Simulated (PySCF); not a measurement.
Geometry (Å), X unknown:
```csv
atom,x,y,z
X1,-1.15,-1.19,0.03
N2,1.10,-0.81,0.07
C3,1.46,0.40,-0.04
C4,0.40,1.44,0.00
N5,-0.81,1.05,-0.06
H6,1.83,-1.51,0.03
H7,2.51,0.72,-0.14
H8,0.70,2.50,0.06
H9,-1.53,1.77,-0.02
Cl10,-3.48,-0.95,0.30
Cl11,-0.92,-3.52,-0.20
```

Total charge 0, multiplicity 2, PBE0-D3(BJ)/def2-SVP geometry.

g tensor, PBE0, dyall-v2z on X and pcH-1 elsewhere, two-component X2C with screened spin–orbit coupling, gas phase (PySCF). g = 2.027, 2.031, 2.092.

**Question.** What is X, and roughly how large is its isotropic hyperfine coupling?

**Answer.** X is silver (Ag); A(iso) of 107Ag at X1 is 112 MHz. The species is `[Cl][Ag]1([Cl])<-[NH]=CC=[NH]->1`, C₂H₄AgCl₂N₂.

Timing: the PySCF run behind this (11 atoms in its input) took 7.6 min of wall time on one thread of AMD EPYC 9R14, with a peak memory of 1.8 GiB. The host was shared with other jobs.
